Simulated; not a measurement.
Results of a calculation; reference values are marked as such.
Spin polarisation of the 6d4 shell in the bohrium ion Bh3+. Start: [Rn] 5f14 6d(up 2, down 2); electrons of 6d are moved from spin down to spin up, other shells keep equal spins. Code: a radial shooting solver on a logarithmic mesh with Libxc functionals. Model: scalar-relativistic Kohn-Sham, PBE, spin-polarised, spherical densities, finite nucleus; Fermi nuclear charge, rms radius of each element as measured or else 0.836 A^(1/3) + 0.57 fm.

moment (Bohr magnetons)  E - E(0) (eV)  e(6d up) (eV)  e(6d down) (eV)  5f down minus up (eV)
0                                0.000        -30.844          -30.844                  0.000
1                               -0.180        -31.186          -30.466                  0.124
2                               -0.720        -31.492          -30.051                  0.249
3                               -1.620        -31.764          -29.603                  0.375
4                               -2.885        -32.001          -29.069                  0.504

At moment 4 the spin-polarisation energy is -2.885 eV and the 6d exchange splitting 2.933 eV, that is 0.733 eV per Bohr magneton; E = -I m^2/4 would give I = 0.721 eV.

Cost: 5 timed runs behind this took 0.46 s of wall time each, on one thread (processor not recorded).
